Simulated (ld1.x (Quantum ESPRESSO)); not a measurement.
**Pseudopotential generation for francium (Fr): TM, PBE, scalar-relativistic.**

ld1.x (Quantum ESPRESSO) 7.5 was run on this input:

```
&input
   title='Fr', zed=87., rel=1, dft='PBE', iswitch=3,
   config='[Rn] 6d0 7s0 7p1',
   nld=3, rlderiv=4.55, eminld=-2.0, emaxld=5.0, deld=0.02
 /
 &inputp
   pseudotype=2, tm=.true., lloc=0,
   nlcc=.true., new_core_ps=.true., rcore=2.10,
   file_pseudopw='Fr.UPF', file_wfcaegen='ae.wfc', file_wfcncgen='nc.wfc', file_beta='beta', file_chi='chi'
 /
3
7P  2  1   1.00   0.00  4.10  4.10  0.0
6D  3  2   0.00   0.00  4.20  4.20  0.0
7S  1  0   0.00   0.00  4.00  4.00  0.0
 &test
   configts(1)='6d0 7s0 7p1'
 /
```

Command:

```bash
ld1.x < Fr.in > Fr.out
```

The program printed (shortened: banner, matrices, multipoles, cross overlaps and the repeated all-electron block are left out):

```
Program LD1 v.7.5
     --------------------------- All-electron run ----------------------------

     Fr
     scalar relativistic calculation

     atomic number is 87.00
     dft =PBE   lsd =0 sic =0 latt =0  beta=0.20 tr2=1.0E-14
     Exchange-correlation= PBE
                           (   1   4   3   4   0   0   0)
     mesh =1287 r(mesh) = 100.39294 a.u. xmin = -7.00 dx = 0.01250
     1 Ry =  13.60569312 eV, c = 137.03599908

     n l     nl                  e(Ry)          e(Ha)          e(eV)
     1 0     1S 1( 2.00)     -7454.3652     -3727.1826   -101421.8055
     2 0     2S 1( 2.00)     -1363.7543      -681.8772    -18554.8229
     2 1     2P 1( 6.00)     -1152.2320      -576.1160    -15676.9148
     3 0     3S 1( 2.00)      -336.4800      -168.2400     -4578.0433
     3 1     3P 1( 6.00)      -276.8956      -138.4478     -3767.3570
     4 0     4S 1( 2.00)       -81.4927       -40.7464     -1108.7651
     4 1     4P 1( 6.00)       -62.0001       -31.0000      -843.5537
     3 2     3D 1(10.00)      -220.8812      -110.4406     -3005.2423
     5 0     5S 1( 2.00)       -16.4104        -8.2052      -223.2755
     5 1     5P 1( 6.00)       -10.6597        -5.3298      -145.0324
     4 2     4D 1(10.00)       -40.9286       -20.4643      -556.8626
     6 0     6S 1( 2.00)        -2.2005        -1.1002       -29.9390
     5 2     5D 1(10.00)        -4.3442        -2.1721       -59.1052
     4 3     4F 1(14.00)       -18.0561        -9.0281      -245.6661
     6 1     6P 1( 6.00)        -1.0025        -0.5013       -13.6403
     6 2     6D 1( 0.00)        -0.0744        -0.0372        -1.0129
     7 0     7S 1( 0.00)        -0.2156        -0.1078        -2.9339
     7 1     7P 1( 1.00)        -0.0935        -0.0468        -1.2726

     final scf error:  5.1E-15 reached in  28 iterations

     Etot =  -48517.090508 Ry,  -24258.545254 Ha, -660108.644679 eV

     Ekin =   55907.613091 Ry,   27953.806546 Ha,  760661.826955 eV
     Encl = -121910.077815 Ry,  -60955.038907 Ha,-1658671.107348 eV
     Eh   =   18341.048198 Ry,    9170.524099 Ha,  249542.673331 eV
     Exc  =    -855.673982 Ry,    -427.836991 Ha,  -11642.037617 eV

     normalization and overlap integrals

     s(1S/1S) =  1.000000  <r> =   0.0148  <r2> =    0.0003  r(max) =   0.0090
     s(2S/2S) =  1.000000  <r> =   0.0622  <r2> =    0.0046  r(max) =   0.0528
     s(2P/2P) =  1.000000  <r> =   0.0572  <r2> =    0.0040  r(max) =   0.0443
     s(3S/3S) =  1.000000  <r> =   0.1604  <r2> =    0.0295  r(max) =   0.1491
     s(3P/3P) =  1.000000  <r> =   0.1635  <r2> =    0.0310  r(max) =   0.1491
     s(4S/4S) =  1.000000  <r> =   0.3501  <r2> =    0.1382  r(max) =   0.3317
     s(4P/4P) =  1.000000  <r> =   0.3751  <r2> =    0.1597  r(max) =   0.3531
     s(3D/3D) =  1.000000  <r> =   0.1484  <r2> =    0.0258  r(max) =   0.1220
     s(5S/5S) =  1.000000  <r> =   0.7497  <r2> =    0.6283  r(max) =   0.7023
     s(5P/5P) =  1.000000  <r> =   0.8475  <r2> =    0.8069  r(max) =   0.7859
     s(4D/4D) =  1.000000  <r> =   0.3914  <r2> =    0.1764  r(max) =   0.3576
     s(6S/6S) =  1.000000  <r> =   1.7609  <r2> =    3.4761  r(max) =   1.5826
     s(5D/5D) =  1.000000  <r> =   1.0341  <r2> =    1.2213  r(max) =   0.9018
     s(4F/4F) =  1.000000  <r> =   0.3972  <r2> =    0.1863  r(max) =   0.3156
     s(6P/6P) =  1.000000  <r> =   2.2434  <r2> =    5.7031  r(max) =   1.9330
     s(6D/6D) =  1.000000  <r> =   5.9656  <r2> =   44.2711  r(max) =   3.7028
     s(7S/7S) =  1.000000  <r> =   5.3904  <r2> =   33.2029  r(max) =   4.4110
     s(7P/7P) =  1.000000  <r> =   8.0195  <r2> =   72.3078  r(max) =   7.0929

     ------------------------ End of All-electron run ------------------------

     --------------------- Generating NC pseudopotential ---------------------

      Generating local pot.: lloc=0, matching radius rcloc =   4.0000

      Computing core charge for nlcc:

       r > 2.11 : true rho core
      Core charge pseudized with two Bessel functions
      Integrated core pseudo-charge :  14.45

      Wfc   7P  rcut= 4.092  Using Troullier-Martins method

      Wfc   6D  rcut= 4.196  Using Troullier-Martins method

     ------------------- End of pseudopotential generation -------------------

     Computing logarithmic derivative in   4.55107
     Computing logarithmic derivative in   4.55107
     Computing the partial wave expansion
       no projector for channel:   0
     R is outside the sphere for l=    1 j= 0.00
     R is outside the sphere for l=    2 j= 0.00

     ---------------------- Testing the pseudopotential ----------------------

     Fr
     scalar relativistic calculation

     atomic number is 87.00   valence charge is  1.00
     dft =PBE   lsd =0 sic =0 latt =0  beta=0.20 tr2=1.0E-14
     mesh =1287 r(mesh) = 100.39294 xmin = -7.00 dx = 0.01250

     n l     nl             e AE (Ry)        e PS (Ry)    De AE-PS (Ry)
     3 2     6D   1( 0.00)       -0.07445       -0.07445       -0.00000
     1 0     7S   1( 0.00)       -0.21564       -0.21564        0.00000
     2 1     7P   1( 1.00)       -0.09354       -0.09354       -0.00000

     eps = 1.8E-15  iter =  3

     Etot =  -48517.090508 Ry,  -24258.545254 Ha, -660108.644679 eV
     Etotps =   -14.945270 Ry,      -7.472635 Ha,    -203.340762 eV

     Ekin =       0.122075 Ry,       0.061037 Ha,       1.660913 eV
     Encl =      -0.235092 Ry,      -0.117546 Ha,      -3.198587 eV
     Ehrt =       0.112510 Ry,       0.056255 Ha,       1.530774 eV
     Ecxc =     -14.915362 Ry,      -7.457681 Ha,    -202.933844 eV
     (Ecc =     -14.766451 Ry,      -7.383225 Ha,    -200.907799 eV)
     Epseu=      -0.029401 Ry,      -0.014700 Ha,      -0.400019 eV

     ---------------------- End of pseudopotential test ----------------------
```

Note: ghost state, extra bound levels that the all-electron valence spectrum of the same l lacks: p at -46.1 eV. A true bound ghost makes a file unfit for plane-wave use.

Generation and configuration tests took about 1.1 s on one core of a shared server CPU.

Transferability test of the new file with ld1.x, input:

```
&input
   title='Fr', zed=87., rel=1, dft='PBE', iswitch=2,
   config='[Rn] 6d0 7s0 7p1'
 /
 &test
   file_pseudo='Fr.UPF', nconf=5,
   configts(1)='6d0 7s0 7p1',
   configts(2)='6d0 7s1 7p0',
   configts(3)='6d0 7s0.5 7p0',
   configts(4)='6d1 7s0 7p0',
   configts(5)='6d0.5 7s0.5 7p0'
 /
```

```bash
ld1.x < Fr.test.in > Fr.test.out
```

Pseudopotential blocks of its output, shortened (energy terms left out):

```
     ---------------------- Testing the pseudopotential ----------------------

     n l     nl             e AE (Ry)        e PS (Ry)    De AE-PS (Ry)
     3 2     6D   1( 0.00)       -0.07445       -0.07445       -0.00000
     1 0     7S   1( 0.00)       -0.21564       -0.21564        0.00000
     2 1     7P   1( 1.00)       -0.09354       -0.09354       -0.00000

     eps = 3.1E-15  iter =  3

     Etot =  -48517.090508 Ry,  -24258.545254 Ha, -660108.644679 eV
     Etotps =   -14.945270 Ry,      -7.472635 Ha,    -203.340762 eV

     ---------------------- End of pseudopotential test ----------------------

          ---------------------- Testing the pseudopotential ----------------------

     n l     nl             e AE (Ry)        e PS (Ry)    De AE-PS (Ry)
     3 2     6D   1( 0.00)       -0.01618       -0.01521       -0.00097
     1 0     7S   1( 1.00)       -0.15944       -0.15802       -0.00142
     2 1     7P   1( 0.00)       -0.04450       -0.04502        0.00051

     eps = 7.9E-15  iter = 12

     Etot =  -48517.208602 Ry,  -24258.604301 Ha, -660110.251427 eV
     Etotps =   -15.062335 Ry,      -7.531167 Ha,    -204.933504 eV
     dEtot_ae =      -0.118094 Ry
     dEtot_ps =      -0.117064 Ry,   Delta E=      -0.001029 Ry

     ---------------------- End of pseudopotential test ----------------------

          ---------------------- Testing the pseudopotential ----------------------

     n l     nl             e AE (Ry)        e PS (Ry)    De AE-PS (Ry)
     3 2     6D   1( 0.00)       -0.14647       -0.14503       -0.00144
     1 0     7S   1( 0.50)       -0.29443       -0.29318       -0.00125
     2 1     7P   1( 0.00)       -0.14746       -0.14726       -0.00020

     eps = 2.3E-15  iter =  4

     Etot =  -48517.095869 Ry,  -24258.547934 Ha, -660108.717608 eV
     Etotps =   -14.950356 Ry,      -7.475178 Ha,    -203.409954 eV
     dEtot_ae =      -0.005360 Ry
     dEtot_ps =      -0.005085 Ry,   Delta E=      -0.000275 Ry

     ---------------------- End of pseudopotential test ----------------------

          ---------------------- Testing the pseudopotential ----------------------

     n l     nl             e AE (Ry)        e PS (Ry)    De AE-PS (Ry)
     3 2     6D   1( 1.00)       -0.04481       -0.04514        0.00033
     1 0     7S   1( 0.00)       -0.18510       -0.18541        0.00031
     2 1     7P   1( 0.00)       -0.07113       -0.07265        0.00153

     eps = 1.7E-15  iter = 12

     Etot =  -48517.067018 Ry,  -24258.533509 Ha, -660108.325081 eV
     Etotps =   -14.920866 Ry,      -7.460433 Ha,    -203.008720 eV
     dEtot_ae =       0.023490 Ry
     dEtot_ps =       0.024405 Ry,   Delta E=      -0.000915 Ry

     ---------------------- End of pseudopotential test ----------------------

          ---------------------- Testing the pseudopotential ----------------------

     n l     nl             e AE (Ry)        e PS (Ry)    De AE-PS (Ry)
     3 2     6D   1( 0.50)       -0.03218       -0.03201       -0.00017
     1 0     7S   1( 0.50)       -0.17401       -0.17365       -0.00036
     2 1     7P   1( 0.00)       -0.05901       -0.06011        0.00110

     eps = 4.5E-15  iter = 12

     Etot =  -48517.137554 Ry,  -24258.568777 Ha, -660109.284763 eV
     Etotps =   -14.991397 Ry,      -7.495698 Ha,    -203.968344 eV
     dEtot_ae =      -0.047045 Ry
     dEtot_ps =      -0.046126 Ry,   Delta E=      -0.000919 Ry

     ---------------------- End of pseudopotential test ----------------------
```
